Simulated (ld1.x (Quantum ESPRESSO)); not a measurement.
## Pseudopotential generation for nobelium (No): ultrasoft, PBE, scalar-relativistic.

The input file (ld1.x (Quantum ESPRESSO) 7.5):

```
&input
   title='No', zed=102., rel=1, dft='PBE', iswitch=3,
   config='[Rn] 5f13 6d1 7s1.5 7p0',
   nld=3, rlderiv=3.75, eminld=-3.0, emaxld=5.0, deld=0.02
 /
 &inputp
   pseudotype=3, tm=.true., lloc=-1, rcloc=2.20,
   nlcc=.true., rcore=1.95,
   file_pseudopw='No.UPF', file_wfcaegen='ae.wfc', file_wfcncgen='nc.wfc', file_beta='beta', file_chi='chi', file_wfcusgen='us.wfc'
 /
6
7S  1  0   1.50   0.00  2.90  3.25  0.0
7S  1  0   0.00   0.20  2.90  3.25  0.0
7P  2  1   0.00   0.00  3.00  3.45  0.0
7P  2  1   0.00   0.15  3.00  3.45  0.0
6D  3  2   1.00   0.00  2.05  2.70  0.0
6D  3  2   0.00   0.65  2.05  2.70  0.0
 &test
   configts(1)='6d1 7s1.5 7p0'
 /
```

Command:

```bash
ld1.x < No.in > No.out
```

Resulting log (shortened: banner, matrices, multipoles, cross overlaps and the repeated all-electron block are left out):

```
Program LD1 v.7.5
     --------------------------- All-electron run ----------------------------

     No
     scalar relativistic calculation

     atomic number is102.00
     dft =PBE   lsd =0 sic =0 latt =0  beta=0.20 tr2=1.0E-14
     Exchange-correlation= PBE
                           (   1   4   3   4   0   0   0)
     mesh =1299 r(mesh) =  99.48702 a.u. xmin = -7.00 dx = 0.01250
     1 Ry =  13.60569312 eV, c = 137.03599908

     n l     nl                  e(Ry)          e(Ha)          e(eV)
     1 0     1S 1( 2.00)    -11060.4033     -5530.2017   -150484.4533
     2 0     2S 1( 2.00)     -2155.2997     -1077.6499    -29324.3466
     2 1     2P 1( 6.00)     -1709.7797      -854.8899    -23262.7384
     3 0     3S 1( 2.00)      -561.6508      -280.8254     -7641.6491
     3 1     3P 1( 6.00)      -440.9995      -220.4998     -6000.1039
     4 0     4S 1( 2.00)      -151.6163       -75.8081     -2062.8446
     4 1     4P 1( 6.00)      -112.4617       -56.2309     -1530.1197
     3 2     3D 1(10.00)      -354.0136      -177.0068     -4816.6008
     5 0     5S 1( 2.00)       -35.5422       -17.7711      -483.5767
     5 1     5P 1( 6.00)       -22.9293       -11.4646      -311.9686
     4 2     4D 1(10.00)       -79.3064       -39.6532     -1079.0190
     6 0     6S 1( 2.00)        -5.2861        -2.6431       -71.9214
     5 2     5D 1(10.00)       -11.4605        -5.7303      -155.9281
     4 3     4F 1(14.00)       -46.2123       -23.1062      -628.7508
     6 1     6P 1( 6.00)        -2.3858        -1.1929       -32.4609
     5 3     5F 1(13.00)        -1.0483        -0.5241       -14.2627
     6 2     6D 1( 1.00)        -0.3123        -0.1562        -4.2491
     7 0     7S 1( 1.50)        -0.5750        -0.2875        -7.8235
     7 1     7P 1( 0.00)        -0.2393        -0.1196        -3.2555

     final scf error:  7.1E-15 reached in  36 iterations

     Etot =  -73184.174050 Ry,  -36592.087025 Ha, -995721.413579 eV

     Ekin =   91093.420189 Ry,   45546.710095 Ha, 1239389.120618 eV
     Encl = -189891.261657 Ry,  -94945.630828 Ha,-2583602.232837 eV
     Eh   =   26757.284049 Ry,   13378.642024 Ha,  364051.395572 eV
     Exc  =   -1143.616631 Ry,    -571.808315 Ha,  -15559.696932 eV

     normalization and overlap integrals

     s(1S/1S) =  1.000000  <r> =   0.0116  <r2> =    0.0002  r(max) =   0.0066
     s(2S/2S) =  1.000000  <r> =   0.0486  <r2> =    0.0028  r(max) =   0.0408
     s(2P/2P) =  1.000000  <r> =   0.0469  <r2> =    0.0027  r(max) =   0.0360
     s(3S/3S) =  1.000000  <r> =   0.1258  <r2> =    0.0182  r(max) =   0.1165
     s(3P/3P) =  1.000000  <r> =   0.1329  <r2> =    0.0205  r(max) =   0.1225
     s(4S/4S) =  1.000000  <r> =   0.2698  <r2> =    0.0821  r(max) =   0.2592
     s(4P/4P) =  1.000000  <r> =   0.2959  <r2> =    0.0994  r(max) =   0.2830
     s(3D/3D) =  1.000000  <r> =   0.1216  <r2> =    0.0173  r(max) =   0.1003
     s(5S/5S) =  1.000000  <r> =   0.5445  <r2> =    0.3314  r(max) =   0.5221
     s(5P/5P) =  1.000000  <r> =   0.6208  <r2> =    0.4326  r(max) =   0.5916
     s(4D/4D) =  1.000000  <r> =   0.3056  <r2> =    0.1073  r(max) =   0.2830
     s(6S/6S) =  1.000000  <r> =   1.1927  <r2> =    1.5905  r(max) =   1.0915
     s(5D/5D) =  1.000000  <r> =   0.7146  <r2> =    0.5798  r(max) =   0.6538
     s(4F/4F) =  1.000000  <r> =   0.2945  <r2> =    0.1005  r(max) =   0.2435
     s(6P/6P) =  1.000000  <r> =   1.5305  <r2> =    2.6462  r(max) =   1.3331
     s(5F/5F) =  1.000000  <r> =   1.0182  <r2> =    1.2691  r(max) =   0.7788
     s(6D/6D) =  1.000000  <r> =   2.9581  <r2> =   10.6530  r(max) =   2.0908
     s(7S/7S) =  1.000000  <r> =   3.3867  <r2> =   12.9661  r(max) =   2.8937
     s(7P/7P) =  1.000000  <r> =   5.0823  <r2> =   29.3741  r(max) =   4.2632

     ------------------------ End of All-electron run ------------------------

     --------------------- Generating US pseudopotential ---------------------

      Generating local potential from pseudized AE potential:
      Matching radius rcloc =   2.2000

      Local pseudo, rcloc= 2.226 Estimated cut-off energy=     4.98 Ry

      Computing core charge for nlcc:

       r > 1.96 : true rho core
       r < 1.96 : rho core = a sin(br)/r    a=   4.67  b=   1.36

      Integrated core pseudo-charge :   8.92

      Wfc   7S  rcut= 2.930  Using Troullier-Martins method
      Wfc-us  7S rcutus= 3.238  Estimated cut-off energy=     4.42 Ry

      Wfc   7S  rcut= 2.930  Using Troullier-Martins method
      Wfc-us  7S rcutus= 3.238  Estimated cut-off energy=     6.08 Ry

      Wfc   7P  rcut= 3.004  Using Troullier-Martins method
      Wfc-us  7P rcutus= 3.490  Estimated cut-off energy=     5.84 Ry

      Wfc   7P  rcut= 3.004  Using Troullier-Martins method
      Wfc-us  7P rcutus= 3.490  Estimated cut-off energy=     6.32 Ry

      Wfc   6D  rcut= 2.065  Using Troullier-Martins method
      Wfc-us  6D rcutus= 2.718  Estimated cut-off energy=    15.33 Ry

      Wfc   6D  rcut= 2.065  Using Troullier-Martins method
      Wfc-us  6D rcutus= 2.718  Estimated cut-off energy=    20.69 Ry

     ------------------- End of pseudopotential generation -------------------

     Computing logarithmic derivative in   3.73892
     Computing logarithmic derivative in   3.73892
     Computing the partial wave expansion
     R is outside the sphere for l=    0 j= 0.00
     R is outside the sphere for l=    0 j= 0.00
     R is outside the sphere for l=    1 j= 0.00
     R is outside the sphere for l=    1 j= 0.00
     R is outside the sphere for l=    2 j= 0.00
     R is outside the sphere for l=    2 j= 0.00

     ---------------------- Testing the pseudopotential ----------------------

     No
     scalar relativistic calculation

     atomic number is102.00   valence charge is  3.00
     dft =PBE   lsd =0 sic =0 latt =0  beta=0.20 tr2=1.0E-14
     mesh =1299 r(mesh) =  99.48702 xmin = -7.00 dx = 0.01250

     n l     nl             e AE (Ry)        e PS (Ry)    De AE-PS (Ry)
     3 2     6D   1( 1.00)       -0.31230       -0.31230        0.00000
     1 0     7S   1( 1.50)       -0.57501       -0.57501        0.00000
     2 1     7P   1( 0.00)       -0.23928       -0.23928        0.00000

     eps = 3.1E-17  iter =  3

     Etot =  -73184.174050 Ry,  -36592.087025 Ha, -995721.413579 eV
     Etotps =   -11.533403 Ry,      -5.766702 Ha,    -156.919944 eV

     Ekin =       1.804042 Ry,       0.902021 Ha,      24.545246 eV
     Encl =      -5.747522 Ry,      -2.873761 Ha,     -78.199026 eV
     Ehrt =       1.751085 Ry,       0.875543 Ha,      23.824729 eV
     Ecxc =     -10.081286 Ry,      -5.040643 Ha,    -137.162878 eV
     (Ecc =      -8.732885 Ry,      -4.366442 Ha,    -118.816947 eV)
     Epseu=       0.740277 Ry,       0.370139 Ha,      10.071985 eV

     ---------------------- End of pseudopotential test ----------------------
```

Note: ghost states, extra bound levels that the all-electron valence spectrum of the same l lacks: s at -42.4 eV, p at -22.4 eV, d at -21.5 eV. A true bound ghost makes a file unfit for plane-wave use.

Generation and configuration tests took about 1.8 s on one core of a shared server CPU.
